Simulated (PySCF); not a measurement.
NICS in rings of unrelated molecules.

Definitions: NICS(0) = −σiso at the ring centroid; NICS(1) = −σiso and NICS(1)zz = −σzz at ±1 Å along the ring normal z. Level: GIAO PBE0/pcSseg-1 (PySCF, non-relativistic, gas phase) on the GFN2-xTB geometries, one conformer each. Atom numbers follow the mapped SMILES.

**Question.** Order these rings by mean NICS(1)zz, lowest (most negative) first (ppm).
A. ring C1–C2–S3–C4–P8 in `[cH:1]1[cH:2][s:3][c:4]([CH:5]2[CH2:6][CH2:7]2)[p:8]1`
B. ring C3–P4–C5–C7–S8 in `[CH2:1]=[CH:2][c:3]1[p:4][c:5]([CH3:6])[cH:7][s:8]1`
C. ring Si3–O4–C5–C6–C7–O8 in `[CH2:1]=[N:2][SiH:3]1[O:4][CH2:5][CH2:6][CH2:7][O:8]1`
D. ring Si3–C4–C5 in `[CH2:1]=[CH:2][Si@@H:3]1[CH2:4][C@H:5]1[N:6]([CH3:7])[CH3:8]`
E. ring C2–P3–P4–C5–P6 in `[SiH3:1][c:2]1[p:3][p:4][cH:5][p-:6]1` (charge -1)
F. ring C3–C4–N5–N6–C9 in `[CH3:1][CH2:2][C@@H:3]1[CH:4]=[N:5][N:6]([CH2:7][CH3:8])[CH2:9]1`
G. ring N3–C4–C5–C6–Si7 in `[O:1]=[CH:2][N:3]1[CH2:4][CH2:5][CH2:6][Si@@H:7]1[OH:8]`

**Answer.** E (-33.5), A (-24.3), B (-19.7), D (-15.3), F (-2.8), G (-1.8), C (2.9).

| SMILES | ring | NICS(0) | NICS(1) | NICS(1)zz | HOMA | rms pucker (Å) | ring atoms with four or more neighbours |
| --- | --- | --- | --- | --- | --- | --- | --- |
| [SiH3]c1ppc[p-]1 | 5-membered ring with 3 P; formal bonds all aromatic | -13.1 | -13.6 | -33.5 | – | 0.00 | 0 |
| c1csc(C2CC2)p1 | 5-membered ring with P and S; formal bonds all aromatic | -11.4 | -11.0 | -24.3 | 0.72 | 0.00 | 0 |
| C=Cc1pc(C)cs1 | 5-membered ring with P and S; formal bonds all aromatic | -9.1 | -9.5 | -19.7 | 0.66 | 0.00 | 0 |
| C=C[Si@@H]1C[C@H]1N(C)C | 3-membered ring with Si; formal bonds all single | -25.6 | -7.5 | -15.3 | – | 0.00 | 3 |
| CC[C@@H]1C=NN(CC)C1 | 5-membered ring with 2 N; formal bonds 1 double, 4 single | -2.8 | -3.0 | -2.8 | – | 0.06 | 2 |
| O=CN1CCC[Si@@H]1O | 5-membered ring with N and Si; formal bonds all single | -5.5 | -3.5 | -1.8 | – | 0.17 | 4 |
| C=N[SiH]1OCCCO1 | 6-membered ring with 2 O and Si; formal bonds all single | -1.1 | -0.4 | 2.9 | – | 0.20 | 4 |

NICS(0) gives another order. The isotropic NICS(1) gives another order. HOMA uses Krygowski's 1993 parameters; it is left out where a ring has a four-coordinate atom, a triple bond, no multiple bond or a kind of bond without parameters. NICS(1) and NICS(1)zz are means over the two faces.

Time and hardware: 7 timed runs behind this (PBE0/pcSseg-1 NMR shielding; inputs of 10 to 23 atoms) took 27 s to 3.1 min of wall time each (median 61 s), on one thread of various AMD EPYC, Arm Neoverse and Intel Xeon processors (where recorded). Some hosts were shared with other jobs.
